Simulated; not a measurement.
Ideal-gas functions of CHBrF2, SMILES `FC(F)Br` at 298.15 K and 1 bar, from a frequency run at PBE0-D4/def2-TZVP.

Molar mass 130.92 g/mol, point group Cs (symmetry number 1), electronic degeneracy 1, moments of inertia 49.166, 175.918, 215.598 u Å². Harmonic wavenumbers (cm⁻¹, unscaled): 316, 324, 590, 720, 1136, 1168, 1298, 1370, 3140.

Use S(trans) = R[1.5 ln M + 2.5 ln T − 1.1517]; rotational temperatures θ = 24.2544 K / I; S(rot) = R[ln(√π/σ · √(T³/θAθBθC)) + 1.5]; for each mode x = 1.438777 ν̃/T, S = R[x/(eˣ − 1) − ln(1 − e⁻ˣ)] and H = RT x/(eˣ − 1); 1 cm⁻¹ = 0.0119627 kJ/mol; R = 8.31446 J/(mol·K).

By hand: the entropy, in J/(mol·K).

Translation 169.6. Rotation: θ = 0.4933, 0.1379, 0.1125 K, giving 108.5. Vibration, mode by mode: 5.57, 5.40, 1.95, 1.19, 0.23, 0.20, 0.12, 0.09, 0.00, in all 14.7. Electronic 0.0. Sum 292.8 J/(mol·K).

By hand: H − E and G − E in kJ/mol, counted from the electronic energy.

Zero-point energy ½ × 10062 × 0.0119627 = 60.2; thermal vibration 2.9; translation, rotation and pV give 4 RT = 9.9. H − E = 73.0 kJ/mol, and G − E = 73.0 − 298.15 × 292.8/1000 = -14.3 kJ/mol.

Vibration gives 5 % of the entropy.

Wall-clock times of runs on this molecule (5 atoms): PBE0-D4/def2-TZVP relaxation, 12 s; PBE0-D4/def2-TZVP vibrational analysis, 22 s. They ran on 4 threads of Arm Neoverse V1. The hosts were shared with other jobs. The program was a development build.
